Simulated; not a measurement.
CH₅BN₂O (`N=COBN`). Total charge 0; spin multiplicity 1.

Cartesian coordinates in Å:
```
N 0.7238 -1.0658 -0.9429
C 0.3736 0.0741 -1.3580
O -0.2322 0.9997 -0.6153
B -0.5873 0.8854 0.7366
N -0.3440 -0.2446 1.4968
H 1.1645 -1.5896 -1.6920
H 0.5230 0.4436 -2.3763
H -1.1239 1.8505 1.1917
H 0.1108 -1.0516 1.0959
H -0.6083 -0.3018 2.4634
```

Question: What are the harmonic wavenumbers in cm⁻¹ at PBE0-D4/def2-TZVP (finite differences of forces, unscaled)? (An estimate is asked.)

Answer: The calculation gave: 143, 252, 258, 431, 557, 721, 732, 848, 852, 922, 996, 1064, 1146, 1185, 1358, 1384, 1433, 1606, 1722, 2644, 3098, 3552, 3578, 3723.

Question: Is this a minimum?

Answer: Yes, all 24 modes are real.

Question: Give the ideal-gas thermochemistry at 298.15 K and 1 bar (rigid rotor, harmonic oscillator; point group Cs, symmetry number 1).

Answer: Zero-point energy 204.6 kJ/mol; H(298) − E = 221.3 kJ/mol; entropy 304.9 J/(mol·K), of which translation 162.2, rotation 105.5, vibration 37.2; G(298) − E = 130.4 kJ/mol.

Question: Rotational constants (cm⁻¹)?

Answer: 0.3286, 0.1545, 0.1051.

Wall-clock times of runs on this molecule (10 atoms): PBE0-D4/def2-TZVP relaxation, 41 s; PBE0-D4/def2-TZVP vibrational analysis, 3 min. They ran on 2 threads of Arm Neoverse V1. The hosts were shared, so the times are rough. The program was a development build.
